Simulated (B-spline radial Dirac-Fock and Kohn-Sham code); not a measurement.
The computed values come from a radial finite-basis atomic code: relaxed Dirac-Fock hole states (ΔSCF) with Breit and QED corrections and a finite nucleus. Free atoms and ions in their tabulated ground configurations, energies from the vacuum level.

Q: Order these levels by binding energy, lowest first.
A. La⁶⁺ 3p3/2
B. Fm⁺ 4s
C. Dy²⁺ 3d5/2
D. Tb⁴⁺ 3d3/2
E. No²⁺ 4p3/2
F. Sn⁺ 3s

A: F (904.7 eV), A (1214.0 eV), C (1313.1 eV), D (1337.6 eV), E (1493.4 eV), B (1969.8 eV).
